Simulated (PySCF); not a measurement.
**Substituent effects on chemical shifts**

Parent skeleton `[F:1][C:2]([F:3])([F:4])[GeH3:5]`; one hydrogen on atom 5 is replaced by X. Hydrogens on one atom are averaged.

- PBE0-D3(BJ)/def2-SVP geometry
- σ from GIAO-PBE0/pcSseg-1
- run in PySCF 2.14.0 with density-fitted response routines
- averaged over atoms made equivalent by symmetry, fast rotation or ring inversion, one computed conformer, non-relativistic Hamiltonian, in vacuum

References, each an isolated molecule treated in the same way: 19F vs CFCl3; 13C, 1H against TMS; GeMe4 for 73Ge.

Parent (X = H): F1/F3/F4 -61.5, C2 135.8, Ge5 -232.1, H(Ge5) 4.17 ppm. Effects are Δδ = δ(X) − δ(H), positive for deshielding.

**Question.** Give Δδ (ppm) for X = CH2CF3, cPent, ethynyl, OCH3, vinyl, nPr, isopropenyl, CH2OCH3, OSiMe3.

**Answer.** 
```csv
X,SMILES,F1/F3/F4,C2,Ge5,H(Ge5)
CH2CF3,FC(F)(F)[CH2][GeH2][C](F)(F)F,-4.0,-0.2,+75.6,+0.30
cPent,F[C](F)(F)[GeH2][CH]1CCCC1,-2.6,+1.1,+99.1,-0.02
ethynyl,C#[C][GeH2][C](F)(F)F,-3.0,-1.5,+25.2,+0.38
OCH3,C[O][GeH2][C](F)(F)F,-4.1,-1.9,+198.2,+0.84
vinyl,C=[CH][GeH2][C](F)(F)F,-0.7,+0.7,+67.8,+0.38
nPr,CC[CH2][GeH2][C](F)(F)F,-4.3,+1.1,+90.2,+0.10
isopropenyl,C=[C](C)[GeH2][C](F)(F)F,-2.8,+0.8,+90.5,+0.26
CH2OCH3,CO[CH2][GeH2][C](F)(F)F,-2.3,+0.2,+74.1,+0.08
OSiMe3,C[Si](C)(C)[O][GeH2][C](F)(F)F,-10.4,-1.2,+156.6,+0.95
```

**Question.** Which position responds most, and to which substituents?

**Answer.** Ge5: from +25.2 ppm with ethynyl to +198.2 ppm with OCH3.

Unscaled 19F shifts against computed CFCl3 carry errors that often reach 10 to 50 ppm.

Cost: 10 timed runs behind this (PBE0/pcSseg-1 NMR shielding; inputs of 8 to 21 atoms) took 14 s to 2.1 min of wall time each (median 35 s), on one thread of Arm Neoverse N1 or Arm Neoverse V2 (where recorded). Some hosts were shared with other jobs, which can slow a run.
